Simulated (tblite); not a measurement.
Start geometry of `CC=c1ccc(=C)cc1` from a force field or distance geometry (Å):
```
atom  x, y, z in Å
C1     3.313    0.464   -0.639
C2     2.015    0.205   -0.365
C3     1.591   -1.183   -0.158
C4     0.293   -1.437    0.113
C5    -0.690   -0.358    0.246
C6    -1.972   -0.679    0.521
C7    -3.150    0.224    0.693
C8    -0.231    1.029    0.046
C9     1.057    1.286   -0.240
H10    4.040   -0.322   -0.724
H11    3.655    1.481   -0.788
H12    2.299   -1.988   -0.246
H13   -0.035   -2.469    0.275
H14   -2.213   -1.732    0.652
H15   -2.931    1.290    0.573
H16   -3.572    0.086    1.711
H17   -3.921   -0.043   -0.029
H18   -0.940    1.840    0.122
H19    1.382    2.315   -0.380
```

Q: What comes out of this run: GFN2-xTB geometry optimisation, gas phase (tblite)?

A: 
```
atom  x, y, z in Å
C1     3.3347    0.4736   -0.6447
C2     2.0459    0.2062   -0.3611
C3     1.5684   -1.1440   -0.1606
C4     0.2842   -1.4043    0.1215
C5    -0.7113   -0.3595    0.2452
C6    -1.9930   -0.6868    0.5302
C7    -3.1578    0.2222    0.7003
C8    -0.2310    0.9899    0.0450
C9     1.0542    1.2514   -0.2370
H10    4.0660   -0.3108   -0.7340
H11    3.6837    1.4808   -0.7930
H12    2.2892   -1.9450   -0.2465
H13   -0.0500   -2.4225    0.2681
H14   -2.2261   -1.7376    0.6560
H15   -2.8977    1.2675    0.5682
H16   -3.5848    0.0918    1.6961
H17   -3.9369   -0.0372   -0.0187
H18   -0.9359    1.8040    0.1280
H19    1.3884    2.2695   -0.3824
```

The energy falls by 2.4 kcal/mol over 17 L-BFGS steps, the largest force on an atom goes from 1.36 to 0.010 eV/Å, and the atoms move by 0.033 Å rms after alignment. The bond that changes most is C5–C8 (unsaturated ring carbon to unsaturated ring CH carbon), which shortens by 0.029 Å. Bonds longer at the end by more than 0.005 Å: 1 of 19; shorter: 11. Among the angles that change most is C3–C2–C9, from 120.2° to 115.9°. Rotational constants go from 4539, 1020, 837.2 to 4756, 1009, 836.5 MHz. The orientation of the end geometry is arbitrary; only internal coordinates are fixed.

Time: 0.1 s. Hardware: one thread, Arm Neoverse V2 (aarch64), shared host.

Its GFN2-xTB frequencies are all real (lowest 64 cm⁻¹). 2 starts were optimised and ended at 0.00 and 0.08 kcal/mol (GFN2-xTB); the lowest of these is shown.

These are computed values.
